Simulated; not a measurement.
Task: Valence configurations of neutral tennessine (all share [Rn]). Calculated with a radial shooting solver on a logarithmic mesh with Libxc functionals: scalar-relativistic Kohn-Sham, r2SCAN, spin-polarised, spherical densities, finite nucleus; open shells are filled with parallel spins first (spin-orbit coupling, left out, can overturn this in heavy ions); meta-GGA in the generalised Kohn-Sham scheme; Fermi nuclear charge, rms radius 6.13 fm (estimated from 0.836 A^(1/3) + 0.57 fm). Order these by energy: 5f14 6d10 7s1.5 7p5.5; 5f14 6d10 7s2 7p5; 5f14 6d9 7s2 7p6; 5f13.5 6d10 7s2 7p5.5; 5f13 6d10 7s2 7p6; 5f14 6d9.5 7s2 7p5.5.

Result: From the lowest, in eV above it: 5f14 6d10 7s2 7p5 0.000; 5f14 6d10 7s1.5 7p5.5 9.522; 5f14 6d9.5 7s2 7p5.5 13.211; 5f14 6d9 7s2 7p6 26.824; 5f13.5 6d10 7s2 7p5.5 69.424; 5f13 6d10 7s2 7p6 141.47. A standard periodic table (an extrapolation for this element) lists [Rn] 5f14 6d10 7s2 7p5 as the ground configuration; this level of theory agrees among the configurations tried. The energies are those of spherical high-spin densities, not of single terms.

Timing: 6 timed runs behind this took 0.34 to 0.4 s of wall time each (median 0.37 s), on one thread (processor not recorded).
